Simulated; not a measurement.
Geometry (Å), basis def2-TZVPD:
```xyz
2

N      0.00000     0.00000    -1.00556
P      0.00000     0.00000     0.46926
```

Output of a run of the program:

```
WARN dft: RAYON_NUM_THREADS=1 ignored (pool sized by the plan → 1); use --threads N
Functional definition: B97M-V
integrals: 0.02 GiB planned
454 factors; their error is unknown
mean field: 0.25 GiB planned
mean field evaluation 1: about -10731.2583 eV, gradient 8.2e1 eV
mean field evaluation 2: about -10583.3249 eV, gradient 1.3e2 eV
mean field evaluation 4: about -10763.2148 eV, gradient 1.1e1 eV
mean field evaluation 8: about -10763.8309 eV, gradient 3.2e-1 eV
mean field evaluation 16: about -10763.8282 eV, gradient 5.3e-4 eV
mean field evaluation 32: about -10763.4219 eV, gradient 2.5e-6 eV
mean field -10763.82815394 eV, -395.5633886725 hartree, gradient 1.3e-5 eV, S^2 0.798571; 4 other end points of the search recorded, 0 dependent functions left out
the calculation of the forces begins
reference -10763.82819133 eV, -395.5633900464 hartree; 11, 10 occupied and 69, 70 virtual orbitals, 454 factors
Total energy: -10763.82819133 eV, -395.5633900464 hartree
Atom 0 at    -0.000000    -0.000000    -1.005560 Å, force    -0.000000    -0.000000     0.230346 eV/Å
Atom 1 at     0.000000     0.000000     0.469261 Å, force     0.000000     0.000000    -0.230346 eV/Å
Dipole moment:    -0.000000     0.000000     0.402730 e Å
```

Problem. Write an input that produces this run.

Solution. Several could match; the one computed here: 
Input:
```yaml
crystal:
  periodic: [false, false, false]
  atoms:
    - {symbol: N, position_ang: [-0.00000000, -0.00000000, -1.00555951]}
    - {symbol: P, position_ang: [0.00000000, 0.00000000, 0.46926111]}
basis:
  gaussian:
    orbitals: def2-TZVPD
hamiltonian:
  xc: {name: B97M-V}
total_charge: 1
magnetization: {spin_polarized: true, initial_magnetization: 1}
output: {forces: true}
```
